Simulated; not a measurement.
Reaction (ligand exchange at the Si–N bond): `OC(=S)N[SiH3]` + `OB(O)O[SiH3]` → `OB(O[SiH3])O[SiH3]` + `NC(O)=S`

Isolated molecules relaxed with PBE0-D4/def2-TZVP; ΔE leaves out vibrations. CBS: MP2 limit from def2 TZ/QZ plus the TZ coupled-cluster correction, frozen cores. Functionals use def2-TZVPP. B3LYP here is the variant with VWN-RPA as its local correlation; programs differ in this. Each species was taken in one conformer, which may not be the lowest.

`OC(=S)N[SiH3]`:

```xyz
10

O    -1.540   -0.827   -1.535
C    -0.944   -0.051   -0.628
S    -1.589    1.360   -0.064
N     0.236   -0.534   -0.219
Si    1.198    0.329    0.978
H    -2.374   -0.396   -1.763
H     0.530   -1.407   -0.634
H     2.388   -0.553    1.120
H     0.484    0.423    2.269
H     1.611    1.656    0.474
```

`OB(O)O[SiH3]`:

```xyz
10

O     1.483    0.581    0.595
B     0.932   -0.450   -0.109
O     1.730   -1.458   -0.570
O    -0.413   -0.459   -0.342
Si   -1.578    0.626    0.103
H     2.432    0.489    0.702
H     1.231   -2.123   -1.049
H    -1.653    0.737    1.581
H    -1.305    1.960   -0.487
H    -2.859    0.098   -0.424
```

`OB(O[SiH3])O[SiH3]`:

```xyz
13

O    -1.017   -2.525   -0.265
B    -0.515   -1.269   -0.119
O    -1.353   -0.231   -0.375
Si   -1.389    1.372   -0.702
O     0.788   -1.110    0.275
Si    1.787    0.088    0.792
H    -0.365   -3.195   -0.049
H    -1.774    2.123    0.518
H    -0.053    1.836   -1.166
H    -2.387    1.604   -1.772
H     2.591    0.601   -0.345
H     2.686   -0.492    1.819
H     1.001    1.200    1.388
```

`NC(O)=S`:

```xyz
7

N     0.533   -0.881   -0.168
C    -0.075    0.240    0.226
O    -0.815    0.759   -0.760
S     0.047    0.924    1.719
H     1.120   -1.368    0.482
H     0.406   -1.232   -1.102
H    -1.216    1.559   -0.396
```

Is it downhill or uphill in electronic energy at CCSD(T)/CBS, and by how much? (Best estimate.)

Computed: Downhill: ΔE = -20.0 kJ/mol.

What do these levels give: PBE-D4, B3LYP-D4, B3LYP, SCS-MP2/def2-TZVPP, MP2/def2-QZVPP, SCS-MP2/def2-QZVPP? (Estimate.)

The calculation gave: PBE-D4 -17.1, B3LYP-D4 -27.4, B3LYP -27.0, SCS-MP2/def2-TZVPP -20.3, MP2/def2-QZVPP -18.0, SCS-MP2/def2-QZVPP -21.6 kJ/mol.

Largest T1 diagnostic among the species: 0.016.

In def2-TZVPP, CCSD(T) changes the Hartree–Fock value by +18.7 kJ/mol (the triples alone add +3.1 kJ/mol) and MP2 changes it by +20.4 kJ/mol.

Wall-clock times of runs on species here (7 to 13 atoms): PBE-D4/def2-TZVPP single point (4 runs), 2.2 to 3.7 s each on 2 to 4 threads, plus one NVIDIA H100 GPU for one of the runs; B3LYP-D4/def2-TZVPP single point (4 runs), 3.1 to 6 s each on 2 to 4 threads, plus one NVIDIA H100 GPU for one of the runs; PBE0-D4/def2-TZVP relaxation (4 runs), 22 to 59 s each on 2 to 4 threads, plus one NVIDIA H100 GPU for one of the runs; PBE0-D4/def2-TZVP vibrational analysis (2 runs), 78 s to 1.9 min each on 2 to 4 threads. They ran on AMD EPYC 7R13 or Arm Neoverse V1. The hosts and some GPUs were shared, and the program was a development build.
